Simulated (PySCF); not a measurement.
# Vibration and rotation of NaAt

RHF-CCSD(T) constants of NaAt, ¹Σ⁺ (singlet), closed shell (Na def2-SVPD, At def2-SVPD with ECP60; scalar-relativistic core potentials (PySCF 2.14); masses 22.9898 and 209.9871 u):

```
ωe              : 223.3 cm⁻¹
ωexe            : 0.655 cm⁻¹
Be              : 0.098872 cm⁻¹
αe              : 0.000501 cm⁻¹
D (centrifugal) : 7.76e-08 cm⁻¹
De to Na + At   : 2.98 eV
```

(1) Give the band origin of the fundamental and the first lines of its P and R branches.

(2) Near which J would the R branch turn back, without centrifugal distortion?

Correlated steps freeze 5 core orbitals. Correlated levels converge slowly with the basis: in double zeta they bind strong bonds too weakly, by up to about 1 eV, and carry superposition errors of some tenths. Spin–orbit coupling is left out, which matters for elements this heavy, above all for dissociation energies. Where the molecule has an RHF reference, its open-shell atoms are computed with UHF.

## Answers

(1) ν0 = ωe − 2ωexe = 222.0 cm⁻¹, B0 = 0.098622, B1 = 0.098120 cm⁻¹.

```tsv
J″	P(J″) − ν0	R(J″) − ν0
0		0.196
1	-0.197	0.391
2	-0.395	0.586
3	-0.595	0.779
4	-0.795	0.971
5	-0.996	1.162
6	-1.198	1.353
```

(2) At J ≈ (B0 + B1)/(2(B0 − B1)) − 1 ≈ 200.
